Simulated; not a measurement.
A set of 12 reactions (ligand exchange), with CCSD(T)/CBS values in kJ/mol:

```csv
reaction,ΔE
`O[SiH](F)N[SiH3]` + `COCS` → `COCS[SiH3]` + `N[SiH](O)F`,-4.9
`C=[N][Al]([SiH3])[SiH3]` + `OBOCF` → `FCOBO[SiH3]` + `C=[N][AlH][SiH3]`,-74.1
`C[SiH](C)C#N` + `O[SiH3]` → `C[SiH](C)O[SiH3]` + `C#N`,-66.8
`CO[SiH2]N` + H₂Te → `N[SiH2][TeH]` + CH₃OH,42.4
`[SiH3][CH2][SbH2]` + `[OH][Mg][Cl]` → `[SiH3][O][Mg][Cl]` + `[CH3][SbH2]`,-114.7
`BS/C=C/BC` + CH₃NH₂ → `CBNC` + `BSC=C`,-119.7
`O[SiH](O)[SiH3]` + `C[O][SnH]([OH])[Cl]` → `C[O][SnH]([Cl])[O][SiH3]` + `O[SiH2]O`,-118.0
`[AlH2][CH2][GeH3]` + `NCS` → `NC[S][AlH2]` + `[CH3][GeH3]`,-109.0
`N[CH2][GeH3]` + `NCS` → `SC[NH][GeH3]` + CH₃NH₂,-33.5
`[CH3][GeH2]/[N]=C\O` + HBr → `[CH3][GeH2][Br]` + `N=CO`,-88.7
`C[CH](C)[GeH3]` + `OC(F)(F)F` → `FC(F)(F)[O][GeH3]` + `CCC`,-50.3
`CC[SiH3]` + `[OH][Al]([OH])[OH]` → `[OH][Al]([OH])[O][SiH3]` + `CC`,-117.2
```

Computed with an electronic-structure code on PBE0-D4/def2-TZVP structures; ΔE is electronic, products minus reactants. CCSD(T)/CBS adds triple-zeta CCSD(T) − MP2 to the extrapolated MP2 energy (def2 sets, frozen cores). This one scheme is used for every species. Double bonds are as drawn, so ΔE can hold a change between cis and trans. Functionals use def2-TZVPP. B3LYP here is the variant with VWN-RPA as its local correlation; programs differ in this. def2 core potentials past Kr. For Br, Ge, Mg, Sb, Sn, Te outer-core shells are correlated without core-valence functions, which leaves a few kJ/mol of doubt a bond. Scalar relativity is left out up to krypton. One conformer a species, not always the lowest.

Question: Give the mean, mean absolute and largest difference (level minus CCSD(T)/CBS, kJ/mol) for: PBE-D4, B3LYP-D4, ωB97X-V, ωB97M-V, PBE, r2SCAN, PBE0, HF/def2-TZVPP, MP2/def2-TZVPP, CCSD(T)/def2-TZVPP, MP2/def2-QZVPP, SCS-MP2/def2-QZVPP, MP2/CBS(def2), CCSD/CBS(def2). (Estimate.)

Answer: the program gave:
```csv
level,mean,mean absolute,largest
PBE-D4,6.6,10.9,32.7
B3LYP-D4,-1.2,3.1,-10.3
ωB97X-V,0.1,2.7,-10.2
ωB97M-V,-0.2,2.8,-6.8
PBE,6.5,11.0,35.2
r2SCAN,0.3,4.1,12.5
PBE0,3.7,8.1,24.2
HF/def2-TZVPP,-11.1,16.3,-28.2
MP2/def2-TZVPP,-1.2,2.5,-8.3
CCSD(T)/def2-TZVPP,0.7,2.1,7.4
MP2/def2-QZVPP,-1.9,2.6,-9.3
SCS-MP2/def2-QZVPP,-3.6,4.9,-12.9
MP2/CBS(def2),-2.0,3.3,-8.4
CCSD/CBS(def2),-1.3,2.5,-4.0
```

The largest T1 diagnostic in the set is 0.016, for `C=[N][Al]([SiH3])[SiH3]` (customary mark 0.02).

CCSD(T)/CBS is a level of theory with its own doubt, and the functionals carry their triple-zeta basis error, so these figures describe this set and don't rank the functionals.

Wall-clock times of runs on species here (2 to 15 atoms): PBE-D4/def2-TZVPP single point (46 runs), 0.3 to 7 s each on 2 to 4 threads, plus one NVIDIA H100 GPU for 2 of the runs; B97M-V/def2-TZVPP single point (35 runs), 0.85 to 25 s each on 2 to 4 threads; PBE0-D4/def2-TZVP relaxation (46 runs), 1.3 s to 7.6 min each on 2 to 4 threads, plus one NVIDIA H100 GPU for 6 of the runs; PBE0-D4/def2-TZVP vibrational analysis (35 runs), 1.5 s to 12 min each on 2 to 4 threads, plus one NVIDIA H100 GPU for one of the runs. They ran on various AMD EPYC, Arm Neoverse and Intel Xeon processors (where recorded). Some hosts and some GPUs were shared, so the times are rough. The program was a development build.
